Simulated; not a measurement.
Task: The mean radii <r> (bohr) of the occupied orbitals of an atom or ion are listed with their occupations. Calculated with a radial shooting solver on a logarithmic mesh with Libxc functionals: Dirac Kohn-Sham, PBE, spin-unpolarised, spherical densities, finite nucleus; Fermi nuclear charge, rms radius of each element as measured or else 0.836 A^(1/3) + 0.57 fm.

orbital     occ.      <r>
1s1/2          2  0.01162
2s1/2          2  0.04784
2p1/2          2  0.03804
2p3/2          4  0.04974
3s1/2          2   0.1253
3p1/2          2   0.1169
3p3/2          4   0.1377
3d3/2          4   0.1180
3d5/2          6   0.1240
4s1/2          2   0.2700
4p1/2          2   0.2666
4p3/2          4   0.3060
4d3/2          4   0.2991
4d5/2          6   0.3103
4f5/2          6   0.2921
4f7/2          8   0.2974
5s1/2          2   0.5462
5p1/2          2   0.5610
5p3/2          4   0.6433
5d3/2          4   0.6995
5d5/2          6   0.7273
6s1/2          2    1.199
6p1/2          2    1.329
6p3/2          4    1.610
5f5/2    5.57143    1.002
5f7/2    7.42857    1.038
7s1/2          1    3.279
6d3/2        0.4    2.636
6d5/2        0.6    2.842

Name the element and its charge. Open shells, if any, are shared by 2j + 1.

Result: Z = 102, nobelium, charge +1: No+ in [Rn] 5f13 6d1 7s1. The 1s radius gives Z: for a bare nucleus <r> = (2 gamma + 1)/(2Z) with gamma = sqrt(1 - (Z/c)^2), 0.01145 bohr for Z = 102, and screening makes it slightly larger (0.01162 here). The occupations add up to 101, and the charge is Z minus that.

Run time: the calculation behind this took 0.25 s on one thread (processor not recorded).
